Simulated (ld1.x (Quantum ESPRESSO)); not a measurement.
# Scattering properties, ultrasoft potential for fermium

ld1.x (Quantum ESPRESSO) 7.5 input, shortened:

```
&input
   title='Fm', zed=100., rel=1, dft='PZ', iswitch=3,
   config='[Rn] 5f12 6d0 7s0.5 7p0'
 /
 &inputp
   pseudotype=3, tm=.true., lloc=-1, rcloc=1.40,
   nlcc=.true., new_core_ps=.true., rcore=0.75
 /
8
6S  1  0   2.00   0.00  1.60  1.95  0.0
7S  2  0   0.50   0.00  1.60  1.95  0.0
6P  2  1   6.00   0.00  2.05  2.35  0.0
7P  3  1   0.00   0.00  2.05  2.35  0.0
6D  3  2   0.00   0.00  2.80  3.60  0.0
6D  3  2   0.00   2.50  2.80  3.60  0.0
5F  4  3  12.00   0.00  0.70  0.85  0.0
5F  4  3   0.00  -0.60  0.70  0.85  0.0
 &test
   configts(1)='5f12 6s2 6p6 6d0 7s0.5 7p0'
 /
```

The phase is arctan(r·u′/u) with u = r·R(r), unwrapped; energies in Ry, scanned from -7 to 5 Ry. A pole is an energy at which the radial function vanishes at the test radius. The pseudo phase is shifted by a multiple of π to meet the all-electron one at the reference energy, and phase errors are pseudo minus all-electron; the curves can meet again beyond the range given. Levels narrower than the energy grid can be missing from the lists of poles. n/a: not evaluated, since a narrow level or a reset projector energy made the automatic matching unsafe.

| channel | radius (bohr) | reference energy (Ry) | poles, all-electron | poles, pseudo | unbroken range about the reference energy with phases within 0.05 rad | phase error 1 Ry above the reference energy (rad) |
| --- | --- | --- | --- | --- | --- | --- |
| s | 3.91 | -0.95 | -0.37, 3.57 | -0.04, 4.61 | not even at the reference energy | +0.088 |
| p | 3.91 | -0.56 | -2.62, 0.71 | -2.65, -1.67, 1.18 | not even at the reference energy | +0.086 |
| d | 3.91 | -0.72 | -0.47, 2.44 | -0.47, 3.57 | not even at the reference energy | +0.112 |
| f | 3.91 | -1.17 | 1.41, 4.98 | -1.18, 1.40, 4.95 | n/a | n/a |

A Bessel basis up to 400 Ry misses an occupied level by 1.16 Ry, so cutoffs and ghosts were not judged. Its overlap operator is not positive definite in a basis up to 400 Ry (lowest eigenvalue p -0.25), so the file is unfit for use: the generalised eigenproblem breaks down once the basis is large enough, and its test numbers describe a broken file. The potential misses its own reference levels by up to 1.2 eV, so it is not fit for use.

Phases in the d channel:

```
E (Ry)  all-electron  pseudo
 -7.00         1.469   1.469
 -6.48         1.465   1.465
 -5.96         1.460   1.460
 -5.44         1.454   1.454
 -4.92         1.447   1.447
 -4.40         1.439   1.439
 -3.88         1.428   1.429
 -3.36         1.415   1.415
 -2.84         1.397   1.398
 -2.32         1.370   1.372
 -1.80         1.323   1.326
 -1.28         1.201   1.204
 -0.76        -0.788  -0.906
 -0.24        -1.703  -1.684
  0.28        -1.967  -1.854
  0.80        -3.320  -2.204
  1.32        -4.439  -3.714
  1.84        -4.622  -4.409
  2.36        -4.703  -4.574
  2.88        -4.762  -4.650
  3.40        -4.827  -4.699
  3.92        -4.945  -4.739
  4.44        -5.488  -4.784
  4.96        -7.410  -4.859
```

The calculation behind this took 6.9 s (wall time) on one thread (processor not recorded).
